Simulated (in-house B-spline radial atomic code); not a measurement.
Successive ionisation energies of dubnium; each step leads to the configuration of the next row (after the last: [Rn] 5f8). Dirac energy differences include first-order Breit, QED and recoil terms. NIST's values go from ground level to ground level; the uncertainty of those that are theory runs from under 0.1 % in few-electron ions to several per cent in heavy many-electron ones. Computed with an all-electron radial atomic-structure program (B-spline basis): Dirac-Hartree-Fock, average of the configuration, finite nuclei.

| ion | configuration | ionisation energy (eV) | tabulated value (eV) | tabulated kind | computed minus tabulated (eV) | highest orbital | largest mean radius (bohr) |
| --- | --- | --- | --- | --- | --- | --- | --- |
| Db | [Rn] 5f14 6d3 7s2 | 5.43 | 6.8 | tabulated theory | -1.37 | 6d5/2 | 3.2784 |
| Db+ | [Rn] 5f14 6d2 7s2 | ? | ? | tabulated theory | ? | ? | ? |
| Db2+ | [Rn] 5f14 6d2 7s1 | 22.94 | 23.1 | tabulated theory | -0.16 | 6d5/2 | 2.8519 |
| Db3+ | [Rn] 5f14 6d2 | 31.46 | 33 | tabulated theory | -1.54 | 6d5/2 | 2.111 |
| Db4+ | [Rn] 5f14 6d1 | 42.75 | 43 | tabulated theory | -0.25 | 6d5/2 | 2.0021 |
| Db5+ | [Rn] 5f14 | ? | ? | tabulated theory | ? | ? | ? |
| Db6+ | [Rn] 5f13 | 105.10 | 98.9 | tabulated theory | 6.20 | 5f7/2 | 1.3888 |
| Db7+ | [Rn] 5f12 | ? | ? | tabulated theory | ? | ? | ? |
| Db8+ | [Rn] 5f11 | 150.25 | 145.1 | tabulated theory | 5.15 | 6p3/2 | 1.3219 |
| Db9+ | [Rn] 5f10 | 174.07 | 172 | tabulated theory | 2.07 | 6p3/2 | 1.2925 |
| Db10+ | [Rn] 5f9 | 198.66 | 196 | tabulated theory | 2.66 | 6p3/2 | 1.2654 |

Fill in the row of Db+.

ionisation energy (eV): 14.96; tabulated value (eV): 14; computed minus tabulated (eV): 0.96; highest orbital: 6d5/2; largest mean radius (bohr): 3.0106.

Fill in the row of Db5+.

ionisation energy (eV): 83.89; tabulated value (eV): 86; computed minus tabulated (eV): -2.11; highest orbital: 5f7/2; largest mean radius (bohr): 1.4274.

Fill in the row of Db7+.

ionisation energy (eV): 127.24; tabulated value (eV): 126; computed minus tabulated (eV): 1.24; highest orbital: 6p3/2; largest mean radius (bohr): 1.3538.

Where is the largest jump?

From Db to Db+, by a factor of 2.76 (5.4255 to 14.964 eV); the highest orbital goes from 6d5/2 to 6d5/2.

Where a p, d or f electron is removed, the computed value is a mean over both j, so it misses the tabulated one by a part of the spin-orbit splitting; averaging over terms and missing correlation add to the gap, relatively most at low charge.

Run times: 12 timed runs behind this took 1.4 to 2.5 s of wall time each (median 1.9 s), on one thread (processor not recorded).
